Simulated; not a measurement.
Cl2Sr, triplet, at a GFN2-xTB geometry (such geometries of metal compounds can be far from the true shape) (a higher spin typed on purpose: the ground state of SrCl2 is a closed shell with a wide Cl–Sr–Cl angle, whereas here the two Cl atoms are closer to each other than to Sr) (all electrons, no relativity); HF/3-21G run with an electronic-structure code.

This input is right and runs as meant.

Here is a job for the program.
Input:
```yaml
crystal:
  periodic: [false, false, false]
  atoms:
    - {symbol: Sr, position_ang: [0.50354995, -0.98029751, 0.16357802]}
    - {symbol: Cl, position_ang: [0.31464289, 1.39392006, -1.09624314]}
    - {symbol: Cl, position_ang: [-1.44022513, 0.79733320, 0.73059816]}
basis:
  gaussian:
    orbitals: 3-21G.json
hamiltonian:
  xc: hf
magnetization: {spin_polarized: true, initial_magnetization: 2}
```
The basis file holds 3-21G in the JSON format of the Basis Set Exchange.

It converges to -4031.75845 Eh.

Edit:
```diff
 magnetization: {spin_polarized: true, initial_magnetization: 2}
+total_charge: 0.5
```

Task: Predict the outcome of the edited job.

Result: The charge isn't a whole number. The program stops before any SCF cycle: `Error: invalid value for 'total_charge': a molecule in open space takes a whole number`.

Edit:
```diff
   xc: hf
+total_charge: 1
 magnetization: {spin_polarized: true, initial_magnetization: 2}
```

Task: What does the program do after this edit?

Result: The charge was typed as 1. The program stops before any SCF cycle: `Error: a molecule whose nuclei and cores have a total charge of 72 cannot have a net charge of 1 together with 2 unpaired electrons`.

Edit:
Input:
```diff
   gaussian:
-    orbitals: 3-21G.json
+  orbitals: 3-21G.json
 hamiltonian:
```

Task: What does the program do after this edit?

Result: The block under gaussian lost its indent. The program stops before any SCF cycle: `Error: YAML parse error: error: line 8 column 11: 'gaussian:' is empty; name the basis at 'orbitals', or remove the key`.

Edit:
```diff
   xc: hf
-magnetization: {spin_polarized: true, initial_magnetization: 2}
```

Task: What happens when this is run?

Result: The magnetization block was left out for an open shell. The run ends without an error, but with the wrong result: -4031.75656 Eh against -4031.75845 Eh for the correct input (1.19 kcal/mol). Signs: <S^2> 0.00 in place of 2.01. The run found a closed-shell singlet, which in HF/3-21G lies above the triplet at this sharply bent geometry, far from the ground state's shape.
